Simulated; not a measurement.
Reactions of CH₂O₂S, SMILES `OC(O)=S`.

Calculated with an electronic-structure code (gas phase, PBE0-D4/def2-TZVP geometries, no zero-point term in ΔE). CCSD(T)/CBS is the MP2 limit (def2-TZVPP, def2-QZVPP) plus CCSD(T) − MP2 in def2-TZVPP, frozen cores. This one scheme is used for every species, atoms too. Functionals use def2-TZVPP. No spin–orbit coupling; open shells (•) take unrestricted orbitals. Spin–orbit coupling would lower the free atoms: a little for C, O, S. Bonds to Se are less sure, by a few kJ/mol each and by 10 to 20 or more in all where they break to atoms, as the def2 sets lack core-valence functions. Scalar relativity is left out up to krypton. Each species was taken in one conformer, which may not be the lowest.

```csv
reaction,MP2/CBS(def2) (eV),PBE0-D4 (eV),ωB97M-V (eV),LDA (SPW92) (eV),CCSD(T)/CBS(def2) (eV)
`OC(O)=S` + H₂Se → `OC(=S)[SeH]` + H₂O,-0.08,0.15,0.20,0.21,0.04
`OC(O)=S` + NH₃ → `NC(O)=S` + H₂O,-0.44,-0.39,-0.36,-0.39,-0.40
`OC(O)=S` + CH₄ → `CC(O)=S` + H₂O,-0.06,0.11,0.11,0.17,-0.04
`OC(O)=S` → C• + 2 H• + 2 O• + S•,25.17,24.29,24.34,29.43,24.15
`OC(O)=S` + H₂ → `OC=S` + H₂O,-0.20,-0.08,-0.08,0.07,-0.23
```

Largest T1 diagnostic: 0.018, for `OC=S`.

Wall times of runs on species here (2 to 8 atoms): PBE0-D4/def2-TZVPP single point (10 runs), 0.05 to 3.6 s each; MP2/def2-QZVPP single point (4 runs), 7 to 21 s each. They ran on 2 threads of various AMD EPYC, Arm Neoverse and Intel Xeon processors (where recorded). Some hosts were shared, and the program was a development build.
